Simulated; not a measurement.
Values are calculated unless marked as measured or tabulated.
Yb+, configuration [Xe] 4f14 6s1 (the NIST ground configuration). Level of theory: scalar-relativistic Kohn-Sham, XLYP, spin-polarised, spherical densities, finite nucleus; open shells are filled with parallel spins first (spin-orbit coupling, left out, can overturn this in heavy ions); Fermi nuclear charge, rms radius 5.3108 fm (a radial shooting solver on a logarithmic mesh with Libxc functionals).

Normalised radial functions P(r) = r R(r), r in bohr:

r,5s up,5p down,6s up
0.002103,0.0913,0.0044,0.0284
0.002448,0.1011,0.0057,0.0314
0.002872,0.1120,0.0074,0.0348
0.003344,0.1227,0.0096,0.0381
0.003893,0.1334,0.0123,0.0414
0.004532,0.1438,0.0158,0.0447
0.005276,0.1533,0.0203,0.0476
0.006142,0.1614,0.0259,0.0501
0.007208,0.1674,0.0334,0.0520
0.008391,0.1696,0.0423,0.0527
0.009769,0.1673,0.0532,0.0520
0.01137,0.1590,0.0665,0.0494
0.01324,0.1435,0.0823,0.0446
0.01541,0.1193,0.1006,0.0371
0.01809,0.0836,0.1226,0.0259
0.02106,0.0393,0.1455,0.0122
0.02451,-0.0141,0.1690,-0.0044
0.02854,-0.0744,0.1915,-0.0232
0.03322,-0.1375,0.2101,-0.0427
0.03899,-0.1994,0.2214,-0.0620
0.04539,-0.2449,0.2197,-0.0761
0.05284,-0.2665,0.2008,-0.0827
0.06151,-0.2541,0.1604,-0.0788
0.07161,-0.1997,0.0963,-0.0618
0.08336,-0.1020,0.0100,-0.0314
0.09783,0.0384,-0.0968,0.0123
0.1139,0.1855,-0.1987,0.0580
0.1326,0.3128,-0.2800,0.0974
0.1543,0.3818,-0.3171,0.1184
0.1797,0.3584,-0.2892,0.1105
0.2092,0.2281,-0.1868,0.0691
0.2455,-0.0058,-0.0096,-0.0043
0.2858,-0.2644,0.1902,-0.0846
0.3327,-0.4781,0.3683,-0.1495
0.3873,-0.5676,0.4683,-0.1737
0.4509,-0.4831,0.4479,-0.1418
0.5291,-0.2106,0.2844,-0.0503
0.616,0.1613,0.0215,0.0693
0.7171,0.5502,-0.2910,0.1867
0.8348,0.8646,-0.5886,0.2674
0.9718,1.0418,-0.8149,0.2854
1.131,1.0629,-0.9355,0.2305
1.328,0.9421,-0.9401,0.1014
1.546,0.7449,-0.8468,-0.0666
1.799,0.5261,-0.6925,-0.2491
2.095,0.3313,-0.5157,-0.4156
2.439,0.1848,-0.3492,-0.5404
2.839,0.0903,-0.2140,-0.6059
3.332,0.0362,-0.1134,-0.6032
3.878,0.0127,-0.0545,-0.5374
4.515,0.0037,-0.0225,-0.4293
5.256,0.0008,-0.0078,-0.3064
6.119,0.0001,-0.0022,-0.1945
7.124,0.0000,-0.0005,-0.1085
8.36,0.0000,-0.0001,-0.0492
9.732,0.0000,0.0000,-0.0192
11.33,0.0000,0.0000,-0.0062

5s up: eigenvalue -61.577 eV, 4 radial nodes at r = 0.0236, 0.0939, 0.245, 0.578 bohr, <r> = 1.21 bohr, 90 % of the charge inside 1.75 bohr. 5p down: eigenvalue -33.993 eV, 3 radial nodes at r = 0.0847, 0.247, 0.623 bohr, <r> = 1.45 bohr, 90 % of the charge inside 2.15 bohr. 6s up: eigenvalue -9.610 eV, 5 radial nodes at r = 0.0236, 0.0938, 0.243, 0.566, 1.46 bohr, <r> = 3.51 bohr, 90 % of the charge inside 5.11 bohr.

Cost: the calculation behind this needed 0.46 s of wall time on one thread (processor not recorded).
